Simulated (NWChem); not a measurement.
AlH5O; SMILES of its parts O.[AlH3]

```xyz
7

Al     0.0374    -0.7833     0.0247
H      1.2168    -1.2298    -0.9507
H      0.2747    -0.8985     1.6082
H     -1.4731    -0.8911    -0.5081
O      0.1179     1.2734    -0.0349
H      0.2658     1.6282     0.8583
H     -0.7313     1.6321    -0.3444
```
Atoms are numbered in this order, from 1.

Program: NWChem. Pople sets run with spherical d functions. Coordinates come from a B3LYP/6-31G* (spherical d) optimisation. Core excitations by TDA in a window of 1s orbitals, non-relativistic and unshifted: absolute energies depend strongly on the exact-exchange share.

```tsv
level	first 1s excitation (eV)	dipole oscillator strength of the first	first state with f > 0.002 (eV)	dipole oscillator strength of that state
Al K edge, B3LYP/6-311G**	1520.9	0.0021	1520.9	0.0021
Al K edge, BHandHLYP/6-311G**	1545.2	0.0056	1545.2	0.0056
O K edge, BHandHLYP/def2-TZVP	(withheld)	(withheld)	(withheld)	(withheld)
O K edge, PBE/cc-pVTZ	511.8	0.0034	511.8	0.0034
```

What belongs in the gaps?


- O K edge, BHandHLYP/def2-TZVP, first 1s excitation (eV): 533.1
- O K edge, BHandHLYP/def2-TZVP, dipole oscillator strength of the first: 0.0175
- O K edge, BHandHLYP/def2-TZVP, first state with f > 0.002 (eV): 533.1
- O K edge, BHandHLYP/def2-TZVP, dipole oscillator strength of that state: 0.0175
